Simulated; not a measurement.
Values are calculated unless marked as measured or tabulated.
Kinetic energies: the exact non-interacting value of the Kohn-Sham orbitals and orbital-free approximations, as 100 (|E| - |E exact|)/|E exact|, negative where the magnitude is too small. Species: Am [Rn] 5f7 7s2; He [He]; Mo [Kr] 4d5 5s1; Rf3+ [Rn] 5f14 7s1. Level of theory: non-relativistic Kohn-Sham, PBE, spin-polarised, spherical densities, point nucleus (a radial shooting solver on a logarithmic mesh with Libxc functionals). Every spin shell is full or empty, so the densities are truly spherical. Functionals are evaluated on that one density, not self-consistently.

functional	Am	He	Mo	Rf3+
exact (hartree)	27694.9	2.85595	3975.27	34334.0
Thomas-Fermi	-4.35	-11.25	-5.57	-4.23
von Weizsacker	-66.59	0.00	-55.96	-67.60
TF + vW	+29.06	+88.75	+38.47	+28.17
TF + vW/9	-0.64	-0.13	-0.68	-0.63
LC94	+0.04	-0.44	+0.08	+0.04
APBEK	+0.06	-0.51	+0.14	+0.06
revAPBEK	+0.19	+0.38	+0.34	+0.18
Perdew 92	-0.63	-0.11	-0.67	-0.62
Thakkar	-0.81	-0.13	-0.50	-0.84
Pearson	-0.77	-4.91	-0.97	-0.75
LKT	+14.93	+58.84	+20.54	+14.43
PG1	+11.62	+51.16	+16.19	+11.22
DePristo-Kress	-0.19	-0.41	-0.06	-0.19
Ernzerhof	-0.45	+3.08	-0.37	-0.45

Cost: 4 timed runs behind this took 0.05 to 0.25 s of wall time each, on one thread (processor not recorded).
